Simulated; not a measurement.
Reactions of ClF$_{2}$NbO (`[O]=[Nb]([F])([F])[Cl]`).

Program: an electronic-structure code. Geometries: PBE0-D4/def2-TZVP. ΔE: electronic, gas phase. CCSD(T)/CBS adds triple-zeta CCSD(T) − MP2 to the extrapolated MP2 energy (def2 sets, frozen cores). This one scheme is used for every species. Functionals use def2-TZVPP. Elements past krypton have def2 core potentials. For Ga, Nb outer-core shells are correlated without core-valence functions, which leaves a few kJ/mol of doubt a bond. Scalar relativity is left out up to krypton. Each species was taken in one conformer, which may not be the lowest.

```json
{"reaction": "`[O]=[Nb]([F])([F])[Cl]` + `[F][GaH][SH]` → `[O]=[Nb]([F])([F])[F]` + `[SH][GaH][Cl]`", "ωB97X-V (kJ/mol)": "-45", "MP2/CBS(def2) (kJ/mol)": "-32"}
{"reaction": "`[O]=[Nb]([F])([F])[Cl]` + `COCO` → `[O]=[Nb]([OH])([F])[Cl]` + `COCF`", "ωB97X-V (kJ/mol)": "21", "MP2/CBS(def2) (kJ/mol)": "19"}
{"reaction": "`[O]=[Nb]([F])([F])[Cl]` + `ClC1O[SiH2]1` → `[O]=[Nb]([F])([Cl])[Cl]` + `FC1O[SiH2]1`", "ωB97X-V (kJ/mol)": "21", "MP2/CBS(def2) (kJ/mol)": "17"}
{"reaction": "`[O]=[Nb]([F])([F])[Cl]` + `C[SiH](F)[SiH2]O` → `[O]=[Nb]([OH])([F])[F]` + `C[SiH](F)[SiH2]Cl`", "ωB97X-V (kJ/mol)": "-5", "MP2/CBS(def2) (kJ/mol)": "5"}
```

Q: Give the CCSD(T)/CBS values in the same order. (Best estimate.)

A: The calculation gave: -39, 19, 18, 0 kJ/mol.

Largest T1 diagnostic: 0.022, for `[O]=[Nb]([OH])([F])[F]`.

Wall-clock times of runs on species here (5 to 12 atoms): PBE0-D4/def2-TZVPP single point (13 runs), 1.4 to 10 s each on 2 to 4 threads; PBE0-D4/def2-TZVP vibrational analysis (12 runs), 30 s to 11 min each on 2 to 4 threads, plus one NVIDIA H100 GPU for one of the runs. They ran on various AMD EPYC, Arm Neoverse and Intel Xeon processors (where recorded). Some hosts and some GPUs were shared, and the program was a development build.
